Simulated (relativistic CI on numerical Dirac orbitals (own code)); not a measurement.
Calculated at this level of theory: Dirac-Coulomb-Breit CI, orbitals from a KLI potential per configuration, a model potential for QED, unscaled Slater integrals (own radial code, finite nucleus).

Configurations in the expansion (outside the closed core [Ne]): 3s2.3p6.3d10, 3s2.3p6.3d9.4s, 3s2.3p6.3d9.4p, 3s2.3p6.3d9.4d, 3s2.3p5.3d10.4s, 3s2.3p6.3d9.4f, 3s2.3p6.3d8.4s2, 3s2.3p5.3d10.4p, 3s2.3p6.3d8.4s.4p, 3s2.3p6.3d8.4s.4d, 3s2.3p6.3d9.5s, 3s2.3p6.3d8.4p2, 3s2.3p5.3d10.4d, 3s2.3p5.3d9.4s2, 3s2.3p6.3d9.5p, 3s2.3p5.3d10.4f, 3s2.3p6.3d8.4p.4d, 3s.3p6.3d10.4s, 3s2.3p6.3d9.5d, 3s2.3p5.3d9.4s.4p, 3s2.3p6.3d9.5f, 3s2.3p6.3d9.5g, 3s2.3p6.3d8.4d2, 3s2.3p5.3d9.4s.4d, 3s2.3p5.3d9.4p2, 3s2.3p4.3d10.4s2, 3s.3p6.3d10.4p, 3s2.3p6.3d9.6s, 3s.3p6.3d9.4s2, 3s2.3p5.3d10.5s, 3s2.3p6.3d9.6p, 3s2.3p5.3d9.4p.4d, 3s2.3p6.3d9.6d, 3s2.3p4.3d10.4s.4p, 3s2.3p5.3d10.5p, 3s.3p6.3d10.4d. Levels of other configurations are missing.

At this charge energies of transitions that change n are usually good to better than 1 %, and those within a shell (Δn = 0) to a few per cent.

Outline of the computed level scheme of Rg LXXXIV. Lowest level of each configuration: 3s2.3p6.3d10 1S_0 at 0.00 eV; 3s2.3p6.3d9.4s 3D_3 at 3890.56 eV; 3s2.3p6.3d9.4p 3P°_2 at 4092.52 eV; 3s2.3p5.3d10.4s 3P°_2 at 5009.84 eV; 3s2.3p5.3d10.4p 3P_1 at 5214.25 eV; 3s2.3p6.3d9.4d 3G_4 at 5308.29 eV; 3s2.3p6.3d9.4f 3P°_0 at 5741.67 eV.

Some strong electric-dipole decays among the lowest 45 levels: 3s2.3p5.3d10.4s 1P°_1 → 3s2.3p6.3d10 1S_0 (3.0e+14 s⁻¹); 3s2.3p6.3d9.4p 3D°_1 → 3s2.3p6.3d10 1S_0 (8.1e+13 s⁻¹); 3s2.3p6.3d9.4d 3P_1 → 3s2.3p6.3d9.4p 3P°_2 (3.7e+13 s⁻¹); 3s2.3p6.3d9.4p 1P°_1 → 3s2.3p6.3d9.4s 1D_2 (3.6e+13 s⁻¹); 3s2.3p6.3d9.4d 3G_3 → 3s2.3p6.3d9.4p 3F°_2 (2.8e+13 s⁻¹); 3s2.3p6.3d9.4d 3G_4 → 3s2.3p6.3d9.4p 3F°_3 (2.7e+13 s⁻¹); 3s2.3p6.3d9.4p 3F°_3 → 3s2.3p6.3d9.4s 3D_2 (2.4e+13 s⁻¹); 3s2.3p6.3d9.4p 3F°_4 → 3s2.3p6.3d9.4s 3D_3 (2.4e+13 s⁻¹).

LS names give the leading component of a level, which can be under half, so a name can repeat, a term be missing and a line seem to break the LS rules.

The run behind this needed 4.8 s on one thread (processor not recorded).
